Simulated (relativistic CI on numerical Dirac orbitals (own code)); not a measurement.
Calculated at this level of theory: Dirac-Coulomb-Breit CI, KLI orbitals optimised for each configuration, a model potential for QED, unscaled Slater integrals (own radial code, finite nucleus).

Configuration list (outside the closed core [Ar] 3d10): 4s²4p⁶4d⁹, 4s²4p⁶4d⁸4f, 4s²4p⁵4d¹⁰, 4s²4p⁵4d⁹4f, 4s4p⁶4d¹⁰, 4s4p⁶4d⁹4f, 4s²4p⁶4d⁸5s, 4s²4p⁶4d⁷4f5s, 4s²4p⁶4d⁸5p, 4s²4p⁵4d⁹5s, 4s²4p⁶4d⁸5f, 4s²4p⁶4d⁷5s5p, 4p⁶4d¹⁰4f, 4s²4p⁵4d⁹5d, 4s²4p⁶4d⁸6p, 4p⁶4d¹⁰5p, 4p⁶4d⁹4f², 4p⁶4d⁸4f³, 4p⁵4d¹⁰4f², 4p⁵4d⁹4f³, 4p⁶4d⁸4f²5s, 4s²4p⁶4d⁷5s², 4s²4p⁶4d⁶4f5s², 4s²4p⁵4d⁷4f5s², 4s4p⁶4d⁷4f5s², 4p⁶4d¹⁰5s, 4p⁵4d¹⁰4f5s. Double excitations out of closed p, d and f shells are left out; levels of such configurations are missing from the list, as are those of other unlisted configurations, and high levels can miss mixing partners. These lack a partner that the ground configuration has and come out too high: 4s²4p⁶4d⁸5p, 4s²4p⁵4d⁹5s, 4s²4p⁶4d⁸5f, 4s²4p⁵4d⁹5d, 4s²4p⁶4d⁸6p.

At this charge energies of transitions that change n are usually good to better than 1 %, and those within a shell (Δn = 0) to a few per cent.

Outline of the computed level scheme of Hs LXIV. Lowest level of each configuration: 4s²4p⁶4d⁹ ²D5/2 at 0.000 eV; 4s²4p⁶4d⁸4f ²F°5/2 at 355.796 eV; 4s²4p⁵4d¹⁰ ²P°3/2 at 452.739 eV.

Some strong electric-dipole decays among the lowest 45 levels: 4s²4p⁶4d⁸4f ²F°5/2 → 4s²4p⁶4d⁹ ²D5/2 (1.5e+12 s⁻¹); 4s²4p⁶4d⁸4f ²F°7/2 → 4s²4p⁶4d⁹ ²D5/2 (1.5e+12 s⁻¹); 4s²4p⁵4d¹⁰ ²P°3/2 → 4s²4p⁶4d⁹ ²D5/2 (8.3e+11 s⁻¹); 4s²4p⁶4d⁸4f ²D°3/2 → 4s²4p⁶4d⁹ ²D5/2 (1.6e+11 s⁻¹); 4s²4p⁶4d⁸4f ²P°3/2 → 4s²4p⁶4d⁹ ²D5/2 (1.4e+11 s⁻¹); 4s²4p⁵4d¹⁰ ²P°3/2 → 4s²4p⁶4d⁹ ²D3/2 (3.2e+10 s⁻¹); 4s²4p⁶4d⁸4f ²F°7/2 → 4s²4p⁶4d⁹ ²D5/2 (2.9e+10 s⁻¹); 4s²4p⁶4d⁸4f ⁴G°5/2 → 4s²4p⁶4d⁹ ²D5/2 (2.6e+10 s⁻¹).

LS names give the leading component of a level, which can be under half, so a name can repeat, a term be missing and a line seem to break the LS rules.

The calculation behind this needed 17 s (wall time) on one thread of Arm Neoverse N1. The host was shared with other jobs, which can slow a run.
